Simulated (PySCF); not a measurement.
beryllium atom (Be), singlet; PBE/aug-cc-pVDZ, IEF-PCM(dimethylsulfoxide) (PySCF).

Input for PySCF:
```python
from pyscf import gto, scf, dft, solvent

mol = gto.M(
    atom='''
Be    0.000000    0.000000    0.000000
''',
    basis='aug-cc-pvdz',
    charge=0,
    spin=0,
    verbose=4,
)

mf = dft.RKS(mol)
mf.xc = 'pbe'
mf = mf.PCM()
mf.with_solvent.method = 'IEF-PCM'
mf.with_solvent.eps = 46.826
mf.kernel()
```

What the program printed (banner, timings and long lists left out):

```
PySCF version 2.14.0

[INPUT] verbose = 4
[INPUT] num. atoms = 1
[INPUT] num. electrons = 4
[INPUT] charge = 0
[INPUT] spin (= nelec alpha-beta = 2S) = 0
[INPUT] symmetry False subgroup None
[INPUT] Mole.unit = angstrom
[INPUT] Symbol           X                Y                Z      unit          X                Y                Z       unit  Magmom
[INPUT]  1 Be     0.000000000000   0.000000000000   0.000000000000 AA    0.000000000000   0.000000000000   0.000000000000 Bohr   0.0

nuclear repulsion = 0
number of shells = 8
number of NR pGTOs = 35
number of NR cGTOs = 23
basis = aug-cc-pvdz
ecp = {}

******** <class 'pyscf.solvent._attach_solvent.PCMRKS'> ********
method = PCMRKS
initial guess = minao
damping factor = 0
level_shift factor = 0
DIIS = <class 'pyscf.scf.diis.CDIIS'>
diis_start_cycle = 1
diis_space = 8
diis_damp = 0
SCF conv_tol = 1e-09
SCF conv_tol_grad = None
SCF max_cycles = 50
direct_scf = True
direct_scf_tol = 1e-13
XC library pyscf.dft.libxc version 7.1.2
    S. Lehtola, C. Steigemann, M. J. T. Oliveira, and M. A. L. Marques,  SoftwareX 7, 1–5 (2018)
XC functionals = pbe
    J. P. Perdew, K. Burke, and M. Ernzerhof,  Phys. Rev. Lett. 77, 3865 (1996)
    J. P. Perdew, K. Burke, and M. Ernzerhof,  Phys. Rev. Lett. 78, 1396 (1997)
    J. P. Perdew, K. Burke, and M. Ernzerhof,  Phys. Rev. Lett. 77, 3865 (1996)
    J. P. Perdew, K. Burke, and M. Ernzerhof,  Phys. Rev. Lett. 78, 1396 (1997)
radial grids:
    Treutler-Ahlrichs [JCP 102, 346 (1995); DOI:10.1063/1.469408] (M4) radial grids

becke partition: Becke, JCP 88, 2547 (1988); DOI:10.1063/1.454033
pruning grids: <function nwchem_prune>
grids dens level: 3
symmetrized grids: False
atomic radii adjust function: <function treutler_atomic_radii_adjust>
small_rho_cutoff = 0
******** <class 'pyscf.solvent.pcm.PCM'> (In testing) ********

WARN: PCM is an experimental feature. It is still in testing.
Features and APIs may be changed in the future.

lebedev_order = 29 (302 grids per sphere)
eps = 46.826
frozen = False
Set gradient conv threshold to 3.16228e-05
Initial guess from minao.
tot grids = 13728
PCM E_diel = -0.000598837345142783
Solvent Energy = -0.000598837345142783
init E= -14.6265845246476
  HOMO = -0.180542981472407  LUMO = -0.0493529664814961  gap/eV = 3.56986
PCM E_diel = -0.000955672925663705
Solvent Energy = -0.000955672925663705
cycle= 1 E= -14.6285031509053  delta_E= -0.00192  |g|= 0.00776  |ddm|= 0.207
  HOMO = -0.18850189870396  LUMO = -0.0561513634013641  gap/eV = 3.60144
PCM E_diel = -0.000869820853228991
Solvent Energy = -0.000869820853228991
cycle= 2 E= -14.6285586709745  delta_E= -5.55e-05  |g|= 0.00148  |ddm|= 0.0391
  HOMO = -0.187147521808693  LUMO = -0.0549808222751131  gap/eV = 3.59644
PCM E_diel = -0.000883772005040799
Solvent Energy = -0.000883772005040799
cycle= 3 E= -14.6285609292775  delta_E= -2.26e-06  |g|= 8.43e-06  |ddm|= 0.00646
  HOMO = -0.187155318201801  LUMO = -0.0549877859770689  gap/eV = 3.59646
PCM E_diel = -0.000883701887378374
Solvent Energy = -0.000883701887378374
cycle= 4 E= -14.6285609293499  delta_E= -7.24e-11  |g|= 1.53e-07  |ddm|= 4.17e-05
  HOMO = -0.187155384965487  LUMO = -0.0549878480142972  gap/eV = 3.59646
PCM E_diel = -0.000883701234939475
Solvent Energy = -0.000883701234939475
Extra cycle  E= -14.6285609293499  delta_E= -3.38e-14  |g|= 1.94e-08  |ddm|= 1.23e-06
converged SCF energy = -14.6285609293499
```
